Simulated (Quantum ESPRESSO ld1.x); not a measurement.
The numbers below are computed, except where a source is named.
Species: neutral radium. Configuration: [Rn] 7s2 (the NIST ground configuration).

Level of theory: scalar-relativistic Kohn-Sham, LDA (Slater exchange, VWN5 correlation), spin-polarised, spherical densities, point nucleus (ld1.x of Quantum ESPRESSO 7.5).

Energy parts (Ry):
part                       energy
total                  -49923.131
kinetic                 57747.407
electron-nucleus      -125626.542
Hartree                 18803.228
exchange-correlation     -847.224

Orbitals (lengths in bohr, moments of r in powers of bohr; <r^-3> diverges for s and p1/2):
| orbital | occ. | eigenvalue (Ry) | <r^-3> | <r^2> |
|---|---|---|---|---|
| 1s | 2 | -7656.0019 | - | 0.0002961 |
| 2s | 2 | -1407.0868 | - | 0.004451 |
| 2p | 6 | -1185.4919 | 39410 | 0.003898 |
| 3s | 2 | -349.0061 | - | 0.02854 |
| 3p | 6 | -286.7924 | 9392 | 0.03015 |
| 3d | 10 | -229.1577 | 1084 | 0.02503 |
| 4s | 2 | -85.5604 | - | 0.1335 |
| 4p | 6 | -65.2100 | 2409 | 0.1546 |
| 4d | 10 | -43.5157 | 250.6 | 0.1702 |
| 4f | 14 | -20.0505 | 54.35 | 0.1773 |
| 5s | 2 | -17.8280 | - | 0.5974 |
| 5p | 6 | -11.7313 | 531.0 | 0.7653 |
| 5d | 10 | -5.0906 | 42.52 | 1.131 |
| 6s | 2 | -2.5867 | - | 3.123 |
| 6p | 6 | -1.2279 | 75.59 | 4.968 |
| 7s | 2 | -0.2513 | - | 24.72 |

The highest occupied level is 7s at -3.419 eV. Summed over all electrons, <r^2> = 108.5 bohr^2, which gives a Langevin (diamagnetic) susceptibility term of -85.9 x 10^-6 cm^3/mol. The density falls to 0.001 e/bohr^3 at r = 5.48 bohr.

The run behind this took 1 s on one thread (processor not recorded).
